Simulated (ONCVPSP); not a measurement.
## lawrencium: one change to an ONCV potential, before and after

- Element: Lr (Z = 103)
- Generator: ONCVPSP 4.0.1
- Type: optimised norm-conserving Vanderbilt (ONCV)
- Functional: PBE
- Relativity: fully relativistic
- Frozen core: [Xe] 4f14 5d10
- Valence charge: 25
- Reference configuration: 5f13 6s2 6p6 6d1 7s2 7p1
- Partial waves: 6s+7s: rc 1.85 bohr, ncon 4, nbas 8, qcut 5.1 1/bohr, 2 projectors; 6p+7p: rc 2.20 bohr, ncon 4, nbas 8, qcut 5.6 1/bohr, 2 projectors; 6d: rc 2.50 bohr, ncon 4, nbas 8, qcut 3.3 1/bohr, 2 projectors, debl 2.3 Ha; 5f: rc 0.90 bohr, ncon 5, nbas 9, qcut 12.4 1/bohr, 2 projectors, debl 2.5 Ha
- Local potential: polynomial inside 0.85 bohr (lpopt 5, dvloc0 1 Ha)
- Core correction: Teter function, fcfact 3.5, rcfact 1.5

Open shells are filled in proportion to 2j + 1.

Change: core [Xe] 4f14, valence charge 35; reference 5d10 5f14 6s2 6p6 7s2 7p1; waves now 6s+7s: rc 1.90 bohr, ncon 3, nbas 8, qcut 6.7 1/bohr, 2 projectors; 6p+7p: rc 2.60 bohr, ncon 5, nbas 8, qcut 6.5 1/bohr, 2 projectors; 5d: rc 0.85 bohr, ncon 4, nbas 7, qcut 11.2 1/bohr, 1 projector; 5f: rc 1.40 bohr, ncon 3, nbas 8, qcut 12.5 1/bohr, 2 projectors, debl 1 Ha; local potential polynomial inside 0.75 bohr (lpopt 5, dvloc0 -1 Ha).

Cutoffs: the cutoffs (Ha) at which the residual kinetic energy of the hardest occupied pseudo-wave falls to 1 and 0.1 mHa per electron; they do not see the model core or the augmentation charge, which bear on the density cutoff. Errors are all-electron minus pseudo energies relative to the spin-unpolarised reference configuration.

What does the change do?

The potential gets softer (348 Ha and 411 Ha → 74 Ha and 222 Ha); the bound ghosts move from d, p, s to p, s; the number of tests with a reliable result goes from 4 to 3. Several settings change at once here, so the effects cannot be laid on one of them.

| quantity | base | changed |
| --- | --- | --- |
| cutoff, loose | 348 Ha | 74 Ha |
| cutoff, tight | 411 Ha | 222 Ha |
| loose cutoff by channel | s 12 Ha, p 11 Ha, d 20 Ha, f 348 Ha | s 15 Ha, p 11 Ha, d 74 Ha, f 62 Ha |
| bound ghosts | s, p3/2, p1/2, d3/2 | s, p3/2, p1/2 |
| GHOST(+) flags under 300 eV | d5/2 at 153.7 eV | s at 73.8 eV |
| tests with a reliable result | 4 of 4 | 3 of 4 |
| rms error of d²Exc/dni dnj with the model core, mHa | 2.48 | 2.98 |

 A true bound ghost makes a file unfit for plane-wave use even where its test errors are small: the radial tests pick states by their node count and pass the ghost by.

Time and hardware: of two timed runs behind this, the shorter needed 7.9 s of wall time and the longer 9.9 s, on one thread (processor not recorded).
